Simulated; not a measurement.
Species: Sm5+. Configuration: [Xe] 4f2 5d1 (not the ground configuration). Method: scalar-relativistic Kohn-Sham, PBEsol, spin-polarised, spherical densities, finite nucleus; open shells are filled with parallel spins first (spin-orbit coupling, left out, can overturn this in heavy ions); Fermi nuclear charge, rms radius 5.0819 fm; computed with a radial shooting solver on a logarithmic mesh with Libxc functionals.

Unscreened Slater integrals over Kohn-Sham orbitals (hartree). They are taken over the spin-up orbitals.

| integral | value |
|---|---|
| F0(5d,5d) | 0.50410 |
| F2(5d,5d) | 0.27077 |
| F4(5d,5d) | 0.18382 |
| F0(5d,4f) | 0.62926 |
| F2(5d,4f) | 0.17961 |
| F4(5d,4f) | 0.090399 |
| G1(5d,4f) | 0.069227 |
| G3(5d,4f) | 0.063741 |
| G5(5d,4f) | 0.050764 |
| F0(5d,5p) | 0.55321 |
| F2(5d,5p) | 0.28580 |
| G1(5d,5p) | 0.34627 |
| G3(5d,5p) | 0.21804 |
| F0(5d,5s) | 0.57277 |
| G2(5d,5s) | 0.23825 |
| F0(4f,4f) | 1.1902 |
| F2(4f,4f) | 0.58495 |
| F4(4f,4f) | 0.37110 |
| F6(4f,4f) | 0.26817 |
| F0(4f,5p) | 0.75339 |
| F2(4f,5p) | 0.26191 |
| G2(4f,5p) | 0.11635 |
| G4(4f,5p) | 0.095472 |
| F0(4f,5s) | 0.82116 |
| G3(4f,5s) | 0.13710 |
| F0(5p,5p) | 0.62647 |
| F2(5p,5p) | 0.34076 |
| F0(5p,5s) | 0.65858 |
| G1(5p,5s) | 0.44712 |
| F0(5s,5s) | 0.69821 |

Derived for the open shells (J is the average intra-shell exchange parameter used in DFT+U). 4f: F4/F2 = 0.634, F6/F2 = 0.458, J = (286 F2 + 195 F4 + 250 F6)/6435 = 0.04766 hartree. 5d: Racah B = F2/49 - 5 F4/441 = 0.003442 hartree, C = 35 F4/441 = 0.01459 hartree, C/B = 4.24, F4/F2 = 0.679, J = (F2 + F4)/14 = 0.03247 hartree.

Cost: the calculation behind this took 0.25 s of wall time on one thread (processor not recorded).
